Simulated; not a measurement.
C2H9BSi⁻, that is BMe2(SiH3) with one electron more. Charge -1, multiplicity 2. Geometry PBE-D4/def2-SVP, that of the neutral singlet; atoms count from 1.

```xyz
13

B    -0.0336   -0.0404   -0.1869
C     0.8909    0.3366   -1.3974
H     0.6750   -0.2044   -2.3422
H     1.9787    0.3150   -1.1832
H     0.6600    1.4145   -1.5918
C    -1.3894   -0.8021   -0.4082
H    -1.0981   -1.8817   -0.3545
H    -1.8317   -0.6620   -1.4172
H    -2.1663   -0.6619    0.3696
Si    0.4955    0.4533    1.7229
H    -0.5025    1.4285    2.3071
H     1.8654    1.0713    1.8653
H     0.4561   -0.7667    2.6166
```

The highest occupied level of the charge -1 doublet lies above zero (up to 1.98 eV). By energy differences it is unbound by 0.23 eV (vertical, to the charge 0 singlet, at PBE0-D4/def2-TZVPD) and held by the finite basis.

Problem. Estimate the Mulliken populations from the PBE0/def2-TZVPD orbitals of the program.

Solution. 
| atom | charge (e) | spin (α − β) |
| --- | --- | --- |
| B1 | -0.59 | 0.90 |
| C2 | -0.54 | -0.12 |
| H3 | 0.17 | 0.00 |
| H4 | 0.16 | 0.02 |
| H5 | 0.15 | 0.10 |
| C6 | -0.55 | -0.11 |
| H7 | 0.17 | 0.09 |
| H8 | 0.18 | 0.01 |
| H9 | 0.15 | 0.01 |
| Si10 | 0.01 | 0.03 |
| H11 | -0.09 | 0.03 |
| H12 | -0.12 | 0.00 |
| H13 | -0.10 | 0.04 |
Mulliken values and Mayer orders depend strongly on the basis. With diffuse functions, as here, like atoms can get unlike values, and bond orders can come out too low or too high.

Problem. Where does the spin sit?

Solution. Summed by element: B 0.90, C -0.23, H 0.29, Si 0.03, of 1 unpaired in all. Largest on single atoms: B1 0.90, C2 -0.12, C6 -0.11.

Problem. And the Mayer bond orders between bonded heavy atoms (over 0.3)?

Solution. B1–C2 0.96 (1.57 Å); B1–C6 0.93 (1.57 Å); B1–Si10 1.07 (2.04 Å).
